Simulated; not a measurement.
Other settings, tried on C28H34, a nanocrystal cut from hexagonal diamond.

```yaml
crystal:
  periodic: [false, false, false]
  atoms:
    - {symbol: C, position_ang: [-0.901587, -3.338429, -0.323417]}
    - {symbol: C, position_ang: [-2.193600, -2.607745, 0.051289]}
    - {symbol: C, position_ang: [-2.206153, -1.029034, -1.958161]}
    - {symbol: C, position_ang: [-2.179301, -1.139360, -0.408132]}
    - {symbol: C, position_ang: [0.336435, -2.560426, 0.151003]}
    - {symbol: C, position_ang: [0.412934, -2.531122, 1.707032]}
    - {symbol: C, position_ang: [0.336794, -1.068994, -1.972210]}
    - {symbol: C, position_ang: [-0.936454, -0.348809, -2.471185]}
    - {symbol: C, position_ang: [0.341266, -1.104707, -0.396877]}
    - {symbol: C, position_ang: [-0.936010, -0.377856, 0.134678]}
    - {symbol: C, position_ang: [0.355119, -1.091997, 2.223120]}
    - {symbol: C, position_ang: [-0.898671, -0.358273, 1.708407]}
    - {symbol: C, position_ang: [-0.895380, 1.105721, -1.968750]}
    - {symbol: C, position_ang: [-0.922588, 1.100020, -0.397806]}
    - {symbol: C, position_ang: [-2.137952, 1.872126, 0.145972]}
    - {symbol: C, position_ang: [-0.924618, 1.093534, 2.216567]}
    - {symbol: C, position_ang: [-2.175238, 1.813301, 1.694449]}
    - {symbol: C, position_ang: [1.577117, -0.349366, -2.521617]}
    - {symbol: C, position_ang: [1.583752, -0.357664, 0.152387]}
    - {symbol: C, position_ang: [1.593001, -0.339669, 1.718368]}
    - {symbol: C, position_ang: [1.600679, 1.086916, -1.977318]}
    - {symbol: C, position_ang: [0.355093, 1.809032, -2.515474]}
    - {symbol: C, position_ang: [1.614442, 1.088311, -0.402133]}
    - {symbol: C, position_ang: [0.349495, 1.788551, 0.152435]}
    - {symbol: C, position_ang: [1.619432, 1.110486, 2.222740]}
    - {symbol: C, position_ang: [0.345068, 1.802260, 1.716998]}
    - {symbol: C, position_ang: [2.860365, 1.810371, 0.137278]}
    - {symbol: C, position_ang: [2.864247, 1.831458, 1.689144]}
    - {symbol: H, position_ang: [-0.891574, -4.358941, 0.116182]}
    - {symbol: H, position_ang: [-0.858022, -3.486680, -1.423151]}
    - {symbol: H, position_ang: [-3.073064, -3.122423, -0.391967]}
    - {symbol: H, position_ang: [-2.345215, -2.654000, 1.150635]}
    - {symbol: H, position_ang: [-2.309997, -2.034137, -2.419245]}
    - {symbol: H, position_ang: [-3.088869, -0.444666, -2.293339]}
    - {symbol: H, position_ang: [-3.084667, -0.651891, 0.011124]}
    - {symbol: H, position_ang: [1.243776, -3.061903, -0.252225]}
    - {symbol: H, position_ang: [-0.415361, -3.125320, 2.147273]}
    - {symbol: H, position_ang: [1.352111, -3.005424, 2.060654]}
    - {symbol: H, position_ang: [0.328875, -2.109681, -2.359512]}
    - {symbol: H, position_ang: [-0.935170, -0.347184, -3.583468]}
    - {symbol: H, position_ang: [0.347709, -1.086288, 3.335244]}
    - {symbol: H, position_ang: [-1.800933, -0.875183, 2.101364]}
    - {symbol: H, position_ang: [-1.803521, 1.629731, -2.338624]}
    - {symbol: H, position_ang: [-3.073876, 1.471990, -0.295276]}
    - {symbol: H, position_ang: [-2.061944, 2.921174, -0.211908]}
    - {symbol: H, position_ang: [-0.929820, 1.087468, 3.328595]}
    - {symbol: H, position_ang: [-3.079573, 1.274179, 2.047693]}
    - {symbol: H, position_ang: [-2.228853, 2.832880, 2.129939]}
    - {symbol: H, position_ang: [1.536910, -0.329945, -3.632083]}
    - {symbol: H, position_ang: [2.503600, -0.897070, -2.257336]}
    - {symbol: H, position_ang: [2.491081, -0.892205, -0.195776]}
    - {symbol: H, position_ang: [2.501326, -0.862804, 2.087836]}
    - {symbol: H, position_ang: [2.514132, 1.604885, -2.339278]}
    - {symbol: H, position_ang: [0.349432, 1.770279, -3.626081]}
    - {symbol: H, position_ang: [0.361516, 2.884022, -2.245958]}
    - {symbol: H, position_ang: [0.348422, 2.839361, -0.201144]}
    - {symbol: H, position_ang: [1.627140, 1.112266, 3.334652]}
    - {symbol: H, position_ang: [0.336712, 2.852838, 2.079990]}
    - {symbol: H, position_ang: [3.766166, 1.302985, -0.258551]}
    - {symbol: H, position_ang: [2.878329, 2.841803, -0.275493]}
    - {symbol: H, position_ang: [3.774569, 1.337677, 2.088945]}
    - {symbol: H, position_ang: [2.880939, 2.873535, 2.071529]}
basis:
  gaussian: {orbitals: 6-31G}
magnetization: {spin_polarized: false, initial_magnetization: 2}
hamiltonian: {xc: {name: wB97X-V}}
```

```sh
$ dft run in.yaml --threads 2 --pin off --events-out ev --progress --plain --max-ram 32768MiB --backend cuda --devices 0, --max-vram 18GiB
```

It prints (some lines left out):

```
Functional definition: wB97X-V
4644 factors; integrals over basis functions are off by at most 1.3e-4 eV
1324 factors; integrals over basis functions are off by at most 2.2e-6 eV
mean field evaluation 1: about -29563.0458 eV, gradient 5.6e1 eV
mean field evaluation 2: about -29563.9945 eV, gradient 5.6e1 eV
mean field evaluation 4: about -29572.3151 eV, gradient 9.2e0 eV
mean field evaluation 8: about -29572.5710 eV, gradient 5.4e-1 eV
mean field evaluation 16: about -29572.5976 eV, gradient 1.7e-1 eV
mean field evaluation 32: about -29572.6009 eV, gradient 3.8e-2 eV
mean field evaluation 64: about -29572.5962 eV, gradient 5.8e-2 eV
mean field -29572.60244443 eV, -1086.7730948028 hartree, gradient 9.1e-6 eV, S^2 2.000000; 6 other end points of the search recorded, 0 dependent functions left out
reference -29572.60244246 eV, -1086.7730947305 hartree; 102, 100 occupied and 218, 220 virtual orbitals, 4644 factors
Total energy: -29572.60244246 eV, -1086.7730947305 hartree
```

It took 64 s on 2 threads of AMD EPYC 7R13 on a shared host and a share (18 GiB) of an NVIDIA H100 80GB HBM3, peak host memory 1.8 GiB.

With spin_polarized false and unpaired electrons the run is restricted open-shell.
